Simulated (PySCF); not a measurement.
Isomers of C2H12Si3, from PBE0-D3(BJ)/def2-SVP geometry optimisation, gas phase in PySCF. One conformer each, no zero-point energy, no frequencies.

Question: Which isomer lies lower at this level?
A. Si(SiH3)2Me2 (`[Si]([SiH3])(C)(C)[SiH3]`): A = 2185, B = 1557, C = 1319 MHz, dipole 1.36 D
B. `[SiH3:1][CH2:2][CH:3]([SiH3:4])[SiH3:5]` with Si1–C2–C3–Si4 68°: A = 2966, B = 1338, C = 982.3 MHz, dipole 0.51 D

Answer: A. That is Si(SiH3)2Me2 (`C[Si](C)([SiH3])[SiH3]`), 19.7 kcal/mol below the other.

| SMILES | mapped SMILES | E (Eh) | relative (kcal/mol) | relative (kJ/mol) | dipole (D) |
| --- | --- | --- | --- | --- | --- |
| C[Si](C)([SiH3])[SiH3] | – | -951.13160 | 0.0 | 0.0 | 1.36 |
| [SiH3]CC([SiH3])[SiH3] | [SiH3:1][CH2:2][CH:3]([SiH3:4])[SiH3:5] | -951.10013 | 19.7 | 82.6 | 0.51 |

Of two timed runs behind this (PBE0-D3(BJ)/def2-SVP geometry optimisation; inputs of 17 atoms), the shorter took 42 s of wall time and the longer 77 s, on one thread of Arm Neoverse V1. The hosts were shared, so the times are rough.
